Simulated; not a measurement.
## Nudged elastic band run: CH6BClO

The input (input.yaml):

```yaml
crystal:
  periodic: [false, false, false]
  atoms:
    - { symbol: B, position_ang: [0.032519, -0.144751, 0.299918] }
    - { symbol: C, position_ang: [0.043804, 0.232317, 1.843871] }
    - { symbol: H, position_ang: [-0.88866, -0.040322, 2.360058] }
    - { symbol: H, position_ang: [0.888035, -0.211755, 2.389582] }
    - { symbol: H, position_ang: [0.148348, 1.31911, 1.948826] }
    - { symbol: Cl, position_ang: [1.611866, 0.113219, -0.598212] }
    - { symbol: H, position_ang: [-0.930935, 0.135709, -0.361254] }
    - { symbol: O, position_ang: [-0.138181, -1.91826, 0.303016] }
    - { symbol: H, position_ang: [-0.993358, -2.12734, -0.109982] }
    - { symbol: H, position_ang: [-0.184036, -2.224326, 1.225875] }
basis:
  gaussian: { orbitals: "6-31G*" }
hamiltonian:
  xc: b3lyp
  dispersion: d4
neb:
  order_check: false
  images: 7
  f_tol: 0.05
  max_iterations: 60
  final_atoms:
    - { symbol: B, position_ang: [-0.03410687, -0.58127051, -0.87029665] }
    - { symbol: C, position_ang: [0.04566947, -0.0970488, 2.64573799] }
    - { symbol: H, position_ang: [-0.9741376, -0.01514832, 3.03262765] }
    - { symbol: H, position_ang: [0.75529992, -0.03714796, 3.47524815] }
    - { symbol: H, position_ang: [0.23829068, 0.72249188, 1.9473474] }
    - { symbol: Cl, position_ang: [1.59007289, 0.02123838, -1.22006711] }
    - { symbol: H, position_ang: [-0.95683205, 0.17169571, -0.9489569] }
    - { symbol: O, position_ang: [-0.16186501, -1.8815736, -0.5354467] }
    - { symbol: H, position_ang: [-1.08441951, -2.11694001, -0.35500887] }
    - { symbol: H, position_ang: [0.17143008, -1.05269576, 2.13051303] }
  initial_path:
    images:
      - { positions_ang: [[0.032519, -0.144751, 0.299918], [0.043804, 0.232317, 1.843871], [-0.88866, -0.040322, 2.360058], [0.888035, -0.211755, 2.389582], [0.148348, 1.31911, 1.948826], [1.611866, 0.113219, -0.598212], [-0.930935, 0.135709, -0.361254], [-0.138181, -1.91826, 0.303016], [-0.993358, -2.12734, -0.109982], [-0.184036, -2.224326, 1.225875]] }
      - { positions_ang: [[0.02349471, -0.11533747, 0.22148095], [0.03443848, 0.18150421, 1.86673715], [-0.91451773, -0.09694588, 2.34994378], [0.85955825, -0.32706585, 2.37276542], [0.17192178, 1.25408905, 2.03039814], [1.60951583, 0.07042992, -0.68653735], [-0.95747346, 0.09137188, -0.42179197], [-0.15954711, -1.84325593, 0.37040386], [-0.90305084, -2.14327842, -0.1205029], [-0.17493791, -1.9379105, 1.31880091]] }
      - { positions_ang: [[0.01447041, -0.08592394, 0.1430439], [0.02507296, 0.13069142, 1.88960331], [-0.94037546, -0.15356977, 2.33982955], [0.83108149, -0.4423767, 2.35594885], [0.19549556, 1.1890681, 2.11197027], [1.60716567, 0.02764084, -0.77486269], [-0.98401192, 0.04703476, -0.48232993], [-0.18091323, -1.76825186, 0.43779172], [-0.81274367, -2.15921685, -0.13102381], [-0.16583982, -1.65149501, 1.41172683]] }
      - { positions_ang: [[0.00544612, -0.05651042, 0.06460685], [0.01570744, 0.07987863, 1.91246946], [-0.96623318, -0.21019365, 2.32971533], [0.80260474, -0.55768754, 2.33913227], [0.21906934, 1.12404716, 2.19354241], [1.6048155, -0.01514824, -0.86318804], [-1.01055038, 0.00269764, -0.5428679], [-0.20227934, -1.69324779, 0.50517959], [-0.72243651, -2.17515527, -0.14154471], [-0.15674172, -1.36507951, 1.50465274]] }
      - { positions_ang: [[-0.00357817, -0.02709689, -0.01383019], [0.00634192, 0.02906584, 1.93533561], [-0.99209091, -0.26681753, 2.3196011], [0.77412799, -0.67299839, 2.32231569], [0.24264312, 1.05902621, 2.27511455], [1.60246533, -0.05793732, -0.95151338], [-1.03708884, -0.04163948, -0.60340586], [-0.22364546, -1.61824372, 0.57256745], [-0.63212935, -2.1910937, -0.15206561], [-0.14764363, -1.07866402, 1.59757865]] }
      - { positions_ang: [[-0.01121035, -0.16564029, -0.22794681], [0.0161738, -0.00246282, 2.11293621], [-0.98760258, -0.20390023, 2.49785774], [0.76942097, -0.51403578, 2.61054881], [0.24155501, 0.97489262, 2.19317276], [1.59936722, -0.03814339, -1.01865182], [-1.01702464, 0.01169432, -0.68979362], [-0.20820035, -1.68407619, 0.29556391], [-0.74520189, -2.17255528, -0.20280143], [-0.0678752, -1.07217195, 1.73081225]] }
      - { positions_ang: [[-0.01884252, -0.3041837, -0.44206342], [0.02600569, -0.03399148, 2.2905368], [-0.98311426, -0.14098293, 2.67611438], [0.76471395, -0.35507318, 2.89878192], [0.2404669, 0.89075904, 2.11123098], [1.59626911, -0.01834947, -1.08579025], [-0.99696045, 0.06502811, -0.77618138], [-0.19275524, -1.74990866, 0.01856038], [-0.85827443, -2.15401685, -0.25353724], [0.01189322, -1.06567989, 1.86404584]] }
      - { positions_ang: [[-0.0264747, -0.44272711, -0.65618004], [0.03583758, -0.06552014, 2.4681374], [-0.97862593, -0.07806562, 2.85437102], [0.76000694, -0.19611057, 3.18701504], [0.23937879, 0.80662546, 2.02928919], [1.593171, 0.00144446, -1.15292868], [-0.97689625, 0.11836191, -0.86256914], [-0.17731012, -1.81574113, -0.25844316], [-0.97134697, -2.13547843, -0.30427306], [0.09166165, -1.05918782, 1.99727943]] }
      - { positions_ang: [[-0.03410687, -0.58127051, -0.87029665], [0.04566947, -0.0970488, 2.64573799], [-0.9741376, -0.01514832, 3.03262765], [0.75529992, -0.03714796, 3.47524815], [0.23829068, 0.72249188, 1.9473474], [1.59007289, 0.02123838, -1.22006711], [-0.95683205, 0.17169571, -0.9489569], [-0.16186501, -1.8815736, -0.5354467], [-1.08441951, -2.11694001, -0.35500887], [0.17143008, -1.05269576, 2.13051303]] }
```

Launched with:

```bash
$ dft run input.yaml --threads 1 --pin off --max-ram 2048MiB --backend cpu --events-out ev --progress --plain --runs-dir out
```

Output, in part (warnings, iteration lines, the closing report on the highest movable image, with atoms numbered from 0):

```
NEB end point (image 0): max|allowed force component| = 1.719e-2 eV/Å (the criterion of neb.relax_end_points is 1.000e-2)
NEB end point (image 8): max|allowed force component| = 2.493e-2 eV/Å (the criterion of neb.relax_end_points is 1.000e-2)
NEB iter   1: max|band force component| = 1.085e1 eV/Å  barrier→ = 4.0340 eV  barrier← = 5.3676 eV  Δτ_max = 0.2000 Å  (230 SCF iters)
NEB iter   2: max|band force component| = 3.441e0 eV/Å  barrier→ = 2.3692 eV  barrier← = 3.7028 eV  Δτ_max = 0.2000 Å  (203 SCF iters)
NEB iter   3: max|band force component| = 2.401e0 eV/Å  barrier→ = 1.7398 eV  barrier← = 3.0733 eV  Δτ_max = 0.2000 Å  (199 SCF iters)
NEB iter   4: max|band force component| = 4.980e0 eV/Å  barrier→ = 1.7252 eV  barrier← = 3.0587 eV  Δτ_max = 0.1034 Å  (192 SCF iters)
NEB iter   5: max|band force component| = 3.403e0 eV/Å  barrier→ = 1.7969 eV  barrier← = 3.1304 eV  Δτ_max = 0.0995 Å  (192 SCF iters)
NEB iter   6: max|band force component| = 1.879e0 eV/Å  barrier→ = 1.4584 eV  barrier← = 2.7919 eV  Δτ_max = 0.2000 Å  (193 SCF iters)
NEB iter   7: max|band force component| = 1.536e0 eV/Å  barrier→ = 1.0872 eV  barrier← = 2.4207 eV  Δτ_max = 0.0830 Å  (196 SCF iters)
NEB iter   8: max|band force component| = 8.463e-1 eV/Å  barrier→ = 1.0933 eV  barrier← = 2.4269 eV  Δτ_max = 0.0955 Å  (189 SCF iters)
NEB iter   9: max|band force component| = 1.225e0 eV/Å  barrier→ = 1.0980 eV  barrier← = 2.4315 eV  CI = image 2  Δτ_max = 0.2000 Å  (192 SCF iters)
NEB iter  10: max|band force component| = 1.777e0 eV/Å  barrier→ = 1.3561 eV  barrier← = 2.6897 eV  CI = image 2  Δτ_max = 0.0986 Å  (192 SCF iters)
NEB iter  11: max|band force component| = 1.141e0 eV/Å  barrier→ = 1.3318 eV  barrier← = 2.6653 eV  CI = image 2  Δτ_max = 0.0522 Å  (190 SCF iters)
NEB iter  12: max|band force component| = 5.949e-1 eV/Å  barrier→ = 1.2703 eV  barrier← = 2.6038 eV  CI = image 2  Δτ_max = 0.0476 Å  (188 SCF iters)
NEB iter  13: max|band force component| = 1.500e-1 eV/Å  barrier→ = 1.2657 eV  barrier← = 2.5993 eV  CI = image 2  Δτ_max = 0.0139 Å  (188 SCF iters)
NEB iter  14: max|band force component| = 1.166e-1 eV/Å  barrier→ = 1.2646 eV  barrier← = 2.5981 eV  CI = image 2  Δτ_max = 0.0191 Å  (166 SCF iters)
NEB iter  15: max|band force component| = 7.257e-2 eV/Å  barrier→ = 1.2636 eV  barrier← = 2.5971 eV  CI = image 2  Δτ_max = 0.0099 Å  (171 SCF iters)
NEB iter  16: max|band force component| = 2.626e-2 eV/Å  barrier→ = 1.2633 eV  barrier← = 2.5968 eV  CI = image 2  Δτ_max = 0.0000 Å  (339 SCF iters)
Total energy: -16380.98586096 eV, -601.9901269591 hartree
Atom 0 at     0.032627    -0.364164     0.147976 Å, force     0.005352    -0.027194     0.024817 eV/Å
Atom 1 at     0.013287    -0.019594     1.905329 Å, force    -0.007684     0.003726    -0.022780 eV/Å
Atom 2 at    -0.886629    -0.169622     2.517908 Å, force    -0.003033    -0.004042     0.003813 eV/Å
Atom 3 at     0.912273    -0.275083     2.475220 Å, force     0.004616    -0.002035     0.006370 eV/Å
Atom 4 at     0.050240     1.056299     1.711223 Å, force     0.003799     0.000310    -0.001764 eV/Å
Atom 5 at     1.642814     0.120323    -0.536115 Å, force    -0.000406     0.003506    -0.001175 eV/Å
Atom 6 at    -0.929314     0.145349    -0.342188 Å, force    -0.007870     0.002537    -0.004122 eV/Å
Atom 7 at    -0.100167    -1.924884     0.233482 Å, force    -0.011656     0.009140     0.000935 eV/Å
Atom 8 at    -0.976951    -2.187122    -0.093699 Å, force     0.007274     0.007690    -0.003200 eV/Å
Atom 9 at    -0.168777    -1.247901     1.282561 Å, force     0.009608     0.006361    -0.002895 eV/Å
Dipole moment:    -0.647490    -0.218803     0.428242 e Å
```

The run converged. A vibrational analysis at the climbing image gives one clearly imaginary mode, 1450i cm⁻¹: a first-order saddle point. The orbitals stay closed-shell, which can raise the energy where a bond breaks towards radicals; this wasn't checked here.

Final band (atoms are numbered from 1 in the order of the input):

```tsv
image	path coordinate (Å)	energy (eV)	B1–C2 (Å)	O8–H10 (Å)	C2–H10 (Å)
0	0.00	0.00	1.59	0.97	2.54
1	0.59	0.31	1.62	0.98	1.93
2	1.18	1.26	1.79	1.25	1.39
3	1.68	0.13	2.15	1.69	1.13
4	2.19	-0.85	2.58	2.03	1.09
5	2.69	-1.20	2.92	2.33	1.09
6	3.19	-1.31	3.23	2.61	1.09
7	3.70	-1.33	3.51	2.78	1.09
8	4.20	-1.33	3.55	2.81	1.09
```

The run took 5.9 min on 1 thread of Intel(R) Xeon(R) CPU @ 2.60GHz (Ice Lake), with other jobs on the host, peak memory 0.17 GiB.
